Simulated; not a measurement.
Two structures, one formula

Two relaxed structures of CH6B2O, singlet (PBE0-D4/def2-TZVP; forces vanish, vibrations not checked).

A:

```xyz
10
angstrom
B -1.3118 0.9316 -0.5797
B 0.1662 0.1567 -0.3562
C 0.4170 -0.7674 0.8989
O 1.1433 0.3575 -1.2872
H -2.2179 0.4169 -1.1749
H -1.5482 2.0092 -0.1072
H -0.3571 -1.5361 0.9916
H 1.3903 -1.2713 0.8834
H 0.3631 -0.1769 1.8204
H 1.9550 -0.1202 -1.0892
```

B:

```
atom    x (Å)    y (Å)    z (Å)
  B1   1.2180   0.3001  -1.2941
  B2   0.2417  -0.0034  -0.1567
  C3   0.1941  -0.8384   1.1666
  O4  -1.2166   0.7774  -0.3659
  H5  -1.5857   0.4846  -1.2074
  H6  -1.0319   1.7219  -0.4300
  H7  -0.5852  -1.6099   1.1578
  H8   1.1472  -1.3546   1.3127
  H9   0.0295  -0.2197   2.0570
 H10   1.9662   0.5410  -2.1779
```

Basis: def2-TZVPP; cores frozen in the correlated methods. B3LYP uses VWN-RPA correlation.

Task: Which structure is lower at CCSD(T), and by how much? (Judge from chemistry; the value comes from the calculation.)

Result: The calculation gives: A, by 83.90 kcal/mol (electronic energy, against the other). By their contacts, A is CH₆B₂O ([BH2][B]([CH3])[OH]) and B is CH₆B₂O ([BH][B]([CH3])[OH2]).

All methods give the same order:

```tsv
method	E(B) − E(A) (kcal/mol)
PBE-D4	81.40
r2SCAN-D4	84.79
PBE0-D4	83.96
B3LYP-D4	85.71
wB97M-V	84.09
HF	93.46
MP2	85.74
CCSD	85.52
CCSD(T)	83.90
```

No T1 diagnostic of these runs exceeds 0.013. The restricted Hartree–Fock reference is unstable towards an unrestricted one at one or more of these structures.

Labels in which every atom is bracketed show which atoms are joined, not bond orders.

For scale, one of the runs: CCSD(T)/def2-TZVPP, 208 basis functions, launched by `dft run in.yaml --threads 2 --pin off --events-out ev --progress --plain --max-ram 4352MiB`. Hardware: 2 CPU threads of an INTEL XEON PLATINUM 8581C, shared host. Wall time 41 s; peak host memory 2.9 GiB.

Hardware for the timed run behind this: 2 threads of Intel Xeon Platinum 8581C. The machine was shared with other jobs. The program was a development build.
